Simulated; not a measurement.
Reactions of `COC(N)N`.

Program: an electronic-structure code. Geometries: PBE0-D4/def2-TZVP. ΔE: electronic, gas phase. CCSD(T)/CBS adds triple-zeta CCSD(T) − MP2 to the extrapolated MP2 energy (def2 sets, frozen cores). This one scheme is used for every species, atoms too. Double bonds are as drawn, so ΔE can hold a change between cis and trans. No spin–orbit coupling; open shells (•) take unrestricted orbitals. Spin–orbit coupling would lower the free atoms: a little for C, O. One conformer a species, not always the lowest.

```csv
reaction,HF/CBS(def2) (kJ/mol),CCSD(T)/CBS(def2) (kJ/mol)
`COC(N)N` + H₂O → `COC(N)O` + NH₃,-12,-1
`COC(N)N` + `NBF` → `CNBF` + `NC(N)O`,-3,-7
`COC(N)N` + H₂ → `COCN` + NH₃,-71,-57
`COC(N)N` → `[CH2]` (triplet) + `NC(N)O`,256,395
`COC(N)N` + NH₃ → `NC(N)N` + CH₃OH,21,22
`COC(N)N` + H₂S → `NC(N)S` + CH₃OH,28,15
`COC(N)N` → 2 C• + 8 H• + 2 N• + O•,3284,4799
`COC(N)N` + `O/C=C\Cl` → `C/C(O)=C/Cl` + `NC(N)O`,-56,-65
```

Largest T1 diagnostic: 0.012, for `O/C=C\Cl`.

Wall-clock times of runs on species here: PBE0-D4/def2-TZVP vibrational analysis (13 runs), 0.15 s to 2.5 min each. They ran on 2 to 4 threads of various AMD EPYC, Arm Neoverse and Intel Xeon processors (where recorded). Some shared hosts; development build.
